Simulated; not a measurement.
Consider the cleavage of the Zn–Si bond: `[CH3][Zn][SiH2]Cl` + `N=CO` → `[CH3][Zn][O]C=N` + `[SiH3]Cl`.

Calculated with an electronic-structure code (gas phase, PBE0-D4/def2-TZVP geometries, no zero-point term in ΔE). CCSD(T)/CBS adds triple-zeta CCSD(T) − MP2 to the extrapolated MP2 energy (def2 sets, frozen cores). This one scheme is used for every species. Functionals use def2-TZVPP. B3LYP here is the variant with VWN-RPA as its local correlation; programs differ in this. Scalar relativity is left out up to krypton. One conformer a species, not always the lowest.

(1) Is it downhill or uphill in electronic energy at CCSD(T)/CBS, and by how much? (Estimate.)

(2) What do these levels give: r2SCAN0-D4, B2PLYP, PBE-QIDH, PBE, BLYP, r2SCAN, B3LYP, HF/def2-SVP, CCSD(T)/def2-SVP, HF/def2-TZVPP, SCS-MP2/def2-TZVPP, HF/def2-QZVPP? (Estimate.)

Largest T1 diagnostic among the species: 0.016.

## Answers

(1) The program gave: Downhill: ΔE = -0.32 eV.

(2) The calculation gave: r2SCAN0-D4 -0.24, B2PLYP -0.34, PBE-QIDH -0.26, PBE -0.13, BLYP -0.27, r2SCAN -0.27, B3LYP -0.27, HF/def2-SVP -0.40, CCSD(T)/def2-SVP -0.39, HF/def2-TZVPP -0.41, SCS-MP2/def2-TZVPP -0.42, HF/def2-QZVPP -0.45 eV.

From BLYP to BHLYP (50 % exact exchange), in def2-TZVPP and without D4, ΔE moves by −0.04 eV. At CCSD(T), def2-SVP lies −0.07 eV from the extrapolated value and def2-TZVPP −0.03 eV. Leaving LDA and LC-ωPBE aside and taking each functional with its dispersion term where it has one, the values, not all of them listed here, spread over 0.21 eV, from B2PLYP to PBE-D4.

Wall times of runs on species here (5 to 10 atoms): CCSD(T)/def2-SVP single point (2 runs), 0.55 to 0.91 s each on 2 threads; LC-wPBE/def2-TZVPP single point (3 runs), 0.9 to 6 s each on 2 to 4 threads; CCSD(T)/def2-TZVPP single point (2 runs), 2.6 to 8 s each on 2 threads; CCSD(T)/def2-QZVPP single point (2 runs), 24 s to 9.2 min each on 2 threads. They ran on Arm Neoverse V2 or virtual AMD Turin (where recorded). Some hosts were shared, and the program was a development build.
